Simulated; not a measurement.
Input (RPA@PBE/def2-TZVPP):

Input:
```yaml
crystal:
  periodic: [false, false, false]
  atoms:
    - {symbol: Bi, position_ang: [-0.00000000, 0.00000000, -0.00000000]}
    - {symbol: F, position_ang: [-1.76855758, -1.28239615, 0.00432289]}
    - {symbol: F, position_ang: [-0.22619998, 2.17255446, -0.03457102]}
    - {symbol: F, position_ang: [1.99475756, -0.89015832, 0.03024813]}
basis:
  gaussian:
    orbitals: def2-TZVPP
hamiltonian:
  xc: pbe
total_charge: -1
magnetization: {spin_polarized: true, initial_magnetization: 1}
correlation: {method: rpa, electrons: outside_noble_gas}
```

End of the output:

```
WARN dft: RAYON_NUM_THREADS=1 ignored (pool sized by the plan → 1); use --threads N
Functional definition: PBE
integrals: 0.15 GiB planned
1090 factors; integrals over basis functions are off by at most 9.3e-4 eV
mean field: 0.46 GiB planned
mean field evaluation 1: about -13991.6044 eV, gradient 1.0e1 eV
mean field evaluation 2: about -13991.5974 eV, gradient 1.0e1 eV
mean field evaluation 4: about -13992.0801 eV, gradient 2.9e0 eV
mean field evaluation 8: about -13992.1104 eV, gradient 8.1e-2 eV
mean field evaluation 16: about -13992.1104 eV, gradient 5.0e-6 eV
mean field -13992.11037792 eV, -514.2005721955 hartree, gradient 5.0e-6 eV, S^2 0.751657; 0 other end points of the search recorded, 0 dependent functions left out
12 core orbitals not correlated
reference -13932.93405756 eV, -512.0258825333 hartree; 14, 13 occupied and 117, 118 virtual orbitals, 1090 factors
Total energy: -13969.15414093 eV, -513.3569460463 hartree
```
